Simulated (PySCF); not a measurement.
Screening by computed properties: pick the candidate that meets the target.

Species are written as SMILES; each is one conformer at its optimised geometry, gas phase (atoms past krypton carry core potentials, spin–orbit coupling is left out). Electronic properties by PySCF.

The conformers computed, where there is a choice (atom-mapped SMILES and torsion angles):
- `[CH3:1][CH2:2][C:3]([CH3:4])=[C:5]=[P:6][CH:7]1[CH2:8][CH2:9]1`: C1–C2–C3–C4 -74°, C5–P6–C7–C8 -151°

The conformers of `CC1=CCCP1C1CC1` and `COC[N@@+]1(C)[BH2-]CCC1` aren't listed.

Problem. Wanted: HOMO energy below -6.2 eV (B3LYP/def2-SVPD) and lowest singlet excitation below 4.1 eV (TDDFT B3LYP/def2-SVPD), at PBE0-D3(BJ)/def2-SVP geometries. Which candidate meets both?
A. `CCC(C)=C=PC1CC1`
B. `COC[N@@+]1(C)[BH2-]CCC1`
C. `C1CCP(C=1C)C1CC1`
D. `[O+]#[C-]->[Ni](<-[AsH3])(<-[C-]#[O+])<-[C-]#[O+]`

Solution. D. Computed values:
```
                                          species  HOMO energy  lowest singlet excitation
                          COC[N@@+]1(C)[BH2-]CCC1     -7.08 eV                    6.48 eV
[O+]#[C-]->[Ni](<-[AsH3])(<-[C-]#[O+])<-[C-]#[O+]     -6.92 eV                    3.99 eV
                                  CCC(C)=C=PC1CC1     -6.41 eV                    4.22 eV
                                 C1CCP(C=1C)C1CC1     -6.05 eV                    5.18 eV
```

Problem. Wanted: HOMO–LUMO gap above 5.8 eV (B3LYP/def2-SVPD) and static isotropic polarisability above 104 au (B3LYP/def2-SVPD), at PBE0-D3(BJ)/def2-SVP geometries. Which candidate meets both?
A. `CC1=CCCP1C1CC1`
B. `[O+]#[C-]->[Ni](<-[AsH3])(<-[C-]#[O+])<-[C-]#[O+]`
C. `C[CH2][In](<-[PH3])([CH2]C)[CH2]C`
D. `COC[N@@+]1(C)[BH2-]CCC1`

Solution. A. Computed values:
```
                                          species  HOMO–LUMO gap  static isotropic polarisability
[O+]#[C-]->[Ni](<-[AsH3])(<-[C-]#[O+])<-[C-]#[O+]        5.29 eV                         107.8 au
                C[CH2][In](<-[PH3])([CH2]C)[CH2]C        5.56 eV                         146.5 au
                                   CC1=CCCP1C1CC1        6.00 eV                         118.1 au
                          COC[N@@+]1(C)[BH2-]CCC1        7.15 eV                         100.9 au
```

Time and hardware: 5 timed runs behind this (TDDFT B3LYP/def2-SVPD; inputs of 11 to 26 atoms) took 72 s to 20 min of wall time each (median 6.3 min), on one thread of various Arm Neoverse processors. The hosts were shared with other jobs, which can slow a run.
